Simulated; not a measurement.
Reaction (hydrogenolysis of a C–F bond): `F/C=C/C(F)(F)F` + H₂ → `F/C=C/C(F)F` + H–F

Program: an electronic-structure code. Geometries: PBE0-D4/def2-TZVP. ΔE: electronic, gas phase. CCSD(T)/CBS adds triple-zeta CCSD(T) − MP2 to the extrapolated MP2 energy (def2 sets, frozen cores). This one scheme is used for every species. Double bonds are as drawn, so ΔE can hold a change between cis and trans. Functionals use def2-TZVPP. One conformer a species, not always the lowest.

`F/C=C/C(F)(F)F`:

Z-matrix (Å, degrees):
```
C
F 1 1.341
F 1 1.339 2 107.3
C 1 1.485 2 111.3 3 -123.7
F 1 1.341 2 106.6 3 114.8
C 4 1.319 1 121.6 2 120.5
H 4 1.082 1 116.6 2 -59.4
F 6 1.326 4 121.5 1 180.0
H 6 1.083 4 125.3 1 0.0
```

H₂:

Z-matrix (Å, degrees):
```
H
H 1 0.746
```

`F/C=C/C(F)F`:

Z-matrix (Å, degrees):
```
C
F 1 1.361
F 1 1.357 2 107.4
C 1 1.486 2 110.0 3 -121.5
H 1 1.096 2 107.0 3 115.3
C 4 1.319 1 122.2 2 122.6
H 4 1.083 1 116.9 2 -57.8
F 6 1.330 4 121.7 1 179.8
H 6 1.083 4 125.3 1 -0.1
```

H–F:

```xyz
2

F     0.051   -0.176    0.422
H    -0.051    0.176   -0.422
```

```
        level  ΔE (kJ/mol)
  LDA (SPW92)        -25.8
       B97M-V        -30.3
   r2SCANh-D4        -30.8
       revPBE        -41.8
      r2SCAN0        -34.9
    CAM-B3LYP        -38.9
HF/def2-TZVPP        -44.2
 HF/CBS(def2)        -44.7
```

(1) What does CCSD(T)/CBS give? (An estimate is asked.)

Largest T1 diagnostic among the species: 0.012.

## Answers

(1) Computed: -50.1 kJ/mol. The listed levels differ from it by 24.3, 19.8, 19.3, 8.3, 15.2, 11.2, 5.9, 5.4 kJ/mol.

From PBE to PBE0 (25 % exact exchange), in def2-TZVPP and without D4, ΔE moves by −4.0 kJ/mol. At CCSD(T), def2-SVP lies +30.2 kJ/mol from the extrapolated value and def2-TZVPP +5.9 kJ/mol.

CCSD(T)/CBS has its own doubt, a few kJ/mol and more with outer-core shells, so smaller differences from it don't rank the levels.

Wall-clock times of runs on species here (2 to 9 atoms): PBE0-D4/def2-TZVPP single point (4 runs), 0.05 to 5.5 s each on 2 to 4 threads; CCSD(T)/def2-SVP single point (4 runs), 0.1 to 18 s each on 2 to 4 threads; B97M-V/def2-TZVPP single point (4 runs), 0.15 to 11 s each on 2 to 4 threads; PBE0-D4/def2-TZVP vibrational analysis (4 runs), 0.15 to 81 s each on 2 to 4 threads, plus one NVIDIA H100 GPU for one of the runs. The processor was Arm Neoverse V2 (where recorded). Some hosts and some GPUs were shared, so the times are rough. The program was a development build.
